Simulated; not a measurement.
Consider the redistribution: `[SiH3][O][InH][Cl]` + `C[SiH](O)I` → `[Cl][InH][I]` + `C[SiH](O)O[SiH3]`.

Calculated with an electronic-structure code (gas phase, PBE0-D4/def2-TZVP geometries, no zero-point term in ΔE). CBS: MP2 limit from def2 TZ/QZ plus the TZ coupled-cluster correction, frozen cores. Functionals use def2-TZVPP. def2 core potentials past Kr. For I, In outer-core shells are correlated without core-valence functions, which leaves a few kJ/mol of doubt a bond. Each species was taken in one conformer, which may not be the lowest.

```tsv
level	ΔE (kJ/mol)
B2PLYP	-133.3
HF/CBS(def2)	-158.1
```

**Question.** What does CCSD(T)/CBS give? (Estimate.)

**Answer.** The program gave: -128.6 kJ/mol. The listed levels differ from it by -4.7, -29.5 kJ/mol.

Largest T1 diagnostic among the species: 0.014.

From PBE to PBE0 (25 % exact exchange), in def2-TZVPP and without D4, ΔE moves by −10.3 kJ/mol. In def2-TZVPP, CCSD(T) changes the Hartree–Fock value by +28.1 kJ/mol (the triples alone add +4.9 kJ/mol) and MP2 changes it by +30.5 kJ/mol.

CCSD(T)/CBS has its own doubt, a few kJ/mol and more with outer-core shells, so smaller differences from it don't rank the levels.

Wall times of runs on species here (4 to 13 atoms): PBE0-D4/def2-TZVPP single point (4 runs), 1.6 to 4.1 s each; CCSD(T)/def2-TZVPP single point (4 runs), 14 s to 4.8 min each. They ran on 2 to 4 threads of Arm Neoverse V1 or Arm Neoverse V2 (where recorded). Some hosts were shared with other jobs. The program was a development build.
